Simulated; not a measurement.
The numbers below are computed, except where a source is named.
Polarisability of the francium ion Fr5+, [Hg] 6p2, at imaginary frequency. Level of theory: non-relativistic Kohn-Sham, LB94 model potential, spin-unpolarised, spherical densities, point nucleus; relativity is left out, which matters for an element this heavy (a radial shooting solver on a logarithmic mesh with Libxc functionals). Response by self-consistent Sternheimer equations with the Hartree and adiabatic LDA kernel.

w (hartree)  alpha1(iw) (bohr^3)
0.00266                    7.781
0.0143                     7.778
0.0360                     7.763
0.0697                     7.714
0.118                      7.593
0.186                      7.337
0.280                      6.863
0.413                      6.092
0.605                      5.022
0.892                      3.787
1.35                       2.614
2.12                       1.656
3.59                      0.9091
6.94                      0.3706
17.5                     0.09284

Static values: alpha1 = 7.781 bohr^3 (1.153 angstrom^3; uncoupled 14.32). C6 = 42.43, triple-dipole C9 = 225.1 atomic units. One-pole (London) frequency 4 C6 / (3 alpha1^2) = 0.934 hartree, against 2.364 for minus the highest occupied eigenvalue.

The run behind this took 0.97 s (wall time) on one thread (processor not recorded).
